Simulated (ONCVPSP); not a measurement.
# How hard is this Li ONCV potential?

* Element: lithium (Li)
* Generator: ONCVPSP 4.0.1
* Type: optimised norm-conserving Vanderbilt (ONCV)
* Functional: PW91
* Relativity: scalar-relativistic
* Frozen core: [He]
* Valence charge: 1
* Reference configuration: 2s0.75 2p0.25
* Partial waves: 2s: rc 2.40 bohr, ncon 3, nbas 7, qcut 3 1/bohr, local; 2p: rc 4.00 bohr, ncon 4, nbas 8, qcut 2.3 1/bohr, 3 projectors, debl 2.1 Ha
* Local potential: the s channel
* Core correction: Teter function, fcfact 1.75, rcfact 1.75

Task: For each optimised wave give the share of its norm inside rc, the residual kinetic energy above qcut (Ha) and the cutoffs (Ha) for errors of 10, 1, 0.1 and 0.01 mHa per electron.

Result:

```json
{"wave": "2s", "norm inside rc": "0.179", "residual KE": "1.2e-05", "10 mHa": "0.4", "1 mHa": "2.2", "0.1 mHa": "3.5", "0.01 mHa": "5.0"}
{"wave": "2p", "norm inside rc": "0.388", "residual KE": "3.3e-05", "10 mHa": "0.7", "1 mHa": "1.5", "0.1 mHa": "2.4", "0.01 mHa": "6.1"}
{"wave": "p projector 2", "norm inside rc": "0.269", "residual KE": "6.3e-02", "10 mHa": "12.8", "1 mHa": "16.9", "0.1 mHa": "22.8", "0.01 mHa": "34.8"}
{"wave": "p projector 3", "norm inside rc": "0.212", "residual KE": "1.0e+00", "10 mHa": "18.3", "1 mHa": "22.8", "0.1 mHa": "30.1", "0.01 mHa": "46.6"}
```

The occupied waves need 2.2 Ha and 3.5 Ha for 1 and 0.1 mHa. The cutoffs count occupied waves only; projector 3 of the p channel, the hardest unoccupied one, needs 23 Ha at the loose tolerance. Note: no bound ghost flagged; GHOST(+) flagged for p at 123.8 eV.

Cost: the ONCVPSP run behind this took 4.5 s of wall time on one thread (processor not recorded).
